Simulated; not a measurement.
All-electron atom: Po38+ in [Kr] 4d10. All-electron calculation, Dirac Kohn-Sham, exchange-only PBE, spin-unpolarised, spherical densities, finite nucleus; Fermi nuclear charge, rms radius 5.5628 fm. Program: a radial shooting solver on a logarithmic mesh with Libxc functionals.

Spin-orbit splittings of the eigenvalues, e(l+1/2) - e(l-1/2), with zeta = 2 splitting/(2l+1) and mean radii in bohr:

shell	occ.	splitting (eV)	zeta (eV)	<r> j=l-1/2	<r> j=l+1/2
2p	6	2455	1636	0.05293	0.06210
3p	6	558.7	372.5	0.1579	0.1740
3d	10	117.9	47.17	0.1509	0.1558
4p	6	166.3	110.8	0.3445	0.3708
4d	10	34.04	13.61	0.3613	0.3687
5p	0	64.81	43.20	0.6265	0.6617

Run time: the run behind this took 0.09 s (wall time) on one thread (processor not recorded).
